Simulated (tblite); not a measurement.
Compound: C3H5ClFGa.
Atom-mapped SMILES: `[CH2:1]=[CH:2][CH2:3][Ga:4]([F:5])[Cl:6]` (hydrogens: H7, H8 on C1; H9 on C2; H10, H11 on C3)

Computed with GFN2-xTB (tblite), gas phase: L-BFGS steps from a force-field or distance-geometry start until the largest atomic force falls under 0.01 eV/Å.

Step 24: E = -531.6911 eV
```
atom  x, y, z in Å  |  force x, y, z in eV/Å
C1     -1.8730   -0.6149    0.7729    0.178  -0.027  -0.046
C2     -0.8435   -0.5785   -0.0709   -0.291   0.152  -0.010
C3      0.0417    0.6159   -0.2506   -0.188  -0.012   0.040
Ga4     2.0978    0.3155    0.0642   -0.530   0.330  -0.028
F5      2.6715   -1.3223    0.0774    0.166  -0.401  -0.004
Cl6     3.5226    1.7996    0.4781    0.079   0.007  -0.012
H7     -2.0776    0.1863    1.4733    0.037  -0.085  -0.166
H8     -2.5653   -1.4518    0.7965    0.305   0.192   0.029
H9     -0.7032   -1.4269   -0.7456    0.165   0.348   0.113
H10    -0.1985    1.4486    0.4260   -0.081  -0.263   0.100
H11    -0.0669    1.0312   -1.2623    0.162  -0.242  -0.017
```

Step 25: E = -531.6947 eV
```
atom  x, y, z in Å  |  force x, y, z in eV/Å
C1     -1.8341   -0.6541    0.7880    0.351   0.033  -0.273
C2     -0.8244   -0.5610   -0.0856   -0.299   0.221   0.225
C3      0.0160    0.6819   -0.2712   -0.605  -0.056  -0.181
Ga4     2.0383    0.3738    0.0684    0.160  -0.071   0.125
F5      2.4814   -1.3593    0.1259   -0.010   0.172  -0.017
Cl6     3.6397    1.7111    0.4941   -0.221  -0.212  -0.095
H7     -2.0789    0.1629    1.4671    0.065  -0.302  -0.249
H8     -2.4672   -1.5447    0.8467    0.411   0.466  -0.018
H9     -0.6239   -1.4145   -0.7500    0.069   0.538   0.250
H10    -0.2626    1.5321    0.3774   -0.059  -0.458   0.045
H11    -0.0787    1.0746   -1.3019    0.136  -0.331   0.188
```

**Question.** Estimate the geometry and energy of step 26. (The exact step hangs on the optimiser's Hessian estimate; all steps are aligned on step 25, rigid shifts and turns removed.)

**Answer.** E = -531.7324 eV, largest force 0.395 eV/Å
```
atom  x, y, z in Å  |  force x, y, z in eV/Å
C1     -1.8541   -0.6317    0.7830    0.283   0.129  -0.207
C2     -0.8504   -0.5654   -0.0901   -0.086   0.176   0.171
C3      0.0214    0.6425   -0.2505   -0.330   0.010  -0.217
Ga4     2.0403    0.3424    0.0821   -0.079  -0.055   0.046
F5      2.6068   -1.3271    0.0907    0.030  -0.121  -0.007
Cl6     3.5542    1.7372    0.4703    0.069   0.048  -0.005
H7     -2.0768    0.1897    1.4562    0.035  -0.189  -0.132
H8     -2.5036   -1.4936    0.8353    0.135   0.112   0.029
H9     -0.6590   -1.4104   -0.7567    0.037   0.327   0.147
H10    -0.2381    1.4760    0.4159   -0.128  -0.225   0.047
H11    -0.0352    1.0432   -1.2773    0.033  -0.213   0.127
```

The energy changes by -0.0377 eV. The first-order estimate −F·Δx gives -0.0697 eV and the mean of the old and new forces, exact on a quadratic surface, -0.0391 eV. The step makes an angle of 78° with the force vector and moves no atom by more than 0.134 Å.

The cost below is that of the whole relaxation. On an Arm Neoverse N1 with one thread, on a shared host, this took 0.97 s wall.
